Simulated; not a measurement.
Reactions of C2H7FSSi, SMILES `CS[SiH2]CF`.

Gas-phase electronic energies from the program, PBE0-D4/def2-TZVP geometries. CBS: MP2 limit from def2 TZ/QZ plus the TZ coupled-cluster correction, frozen cores. This one scheme is used for every species. Functionals use def2-TZVPP. Triplets are unrestricted, without spin–orbit coupling. def2 core potentials past Kr. For Br, I outer-core shells are correlated without core-valence functions, which leaves a few kJ/mol of doubt a bond. Scalar relativity is left out up to krypton. One conformer a species, not always the lowest. Close contacts that the SMILES don't draw, and that count in the energies: Al···F 2.02 Å in `FC[SiH2][AlH][Cl]`.

```
                                                 reaction  r2SCAN-D4 (kJ/mol)
      `CS[SiH2]CF` + CH₃OH → `CO[SiH2]SC` + fluoromethane                -120
                  `CS[SiH2]CF` + CH₄ → `CC[SiH2]SC` + H–F                 -46
           `CS[SiH2]CF` + H₂ → `CS[SiH3]` + fluoromethane                 -32
                      `CS[SiH2]CF` → `CS[SiH3]` + `[CH]F`                 405
`CS[SiH2]CF` + `[AlH2][Cl]` → `FC[SiH2][AlH][Cl]` + CH₃SH                  27
           `CS[SiH2]CF` → `[CH2]` (triplet) + `FC[SiH2]S`                 401
         `CS[SiH2]CF` + NH₃ → `CS[SiH2]N` + fluoromethane                 -71
                `CS[SiH2]CF` + HBr → `FC[SiH2]Br` + CH₃SH                 -33
          `CS[SiH2]CF` + HI → `CS[SiH2]I` + fluoromethane                -109
       `CS[SiH2]CF` + silanol → `FC[SiH2]O[SiH3]` + CH₃SH                 -46
```

Question: Give the CCSD(T)/CBS values in the same order. (An estimate is asked.)

Answer: Computed: -121, -62, -36, 383, 30, 423, -72, -36, -113, -50 kJ/mol.

Largest T1 diagnostic: 0.018, for `[CH]F`.

Wall-clock times of runs on species here (2 to 15 atoms): PBE0-D4/def2-TZVPP single point (23 runs), 0.05 to 12 s each on 2 to 4 threads, plus one NVIDIA H100 GPU for 2 of the runs; PBE0-D4/def2-TZVP vibrational analysis (20 runs), 0.15 s to 3.2 min each on 2 to 4 threads, plus one NVIDIA H100 GPU for one of the runs. They ran on various AMD EPYC, Arm Neoverse and Intel Xeon processors (where recorded). Some hosts and some GPUs were shared, so the times are rough. The program was a development build.
